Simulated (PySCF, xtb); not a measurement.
(3E)-penta-1,3-diene (C5H8), SMILES C/C=C/C=C. One conformer was computed; it need not be the lowest.

Harmonic wavenumbers (cm⁻¹) from GFN2-xTB run with xtb at its own minimum, in rising order: 116, 173, 197, 242, 446, 480, 618, 773, 880, 924, 981, 986, 1025, 1040, 1122, 1187, 1240, 1290, 1306, 1401, 1415, 1475, 1484, 1668, 1691, 2989, 3006, 3038, 3047, 3050, 3062, 3099, 3128.

Problem. What does PySCF 2.14.0 with B3LYP-D3(BJ)/def2-SVP give at its own minimum? (An estimate is asked for; the answer gives what the named calculation found.)

Solution. 139, 199, 213, 262, 454, 484, 648, 850, 906, 923, 984, 985, 1047, 1053, 1106, 1206, 1282, 1307, 1321, 1395, 1432, 1449, 1461, 1680, 1736, 3010, 3068, 3111, 3126, 3130, 3135, 3141, 3235. Paired by order, the mean absolute difference is 32 cm⁻¹ and the zero-point energies are 69.4 and 70.7 kcal/mol.
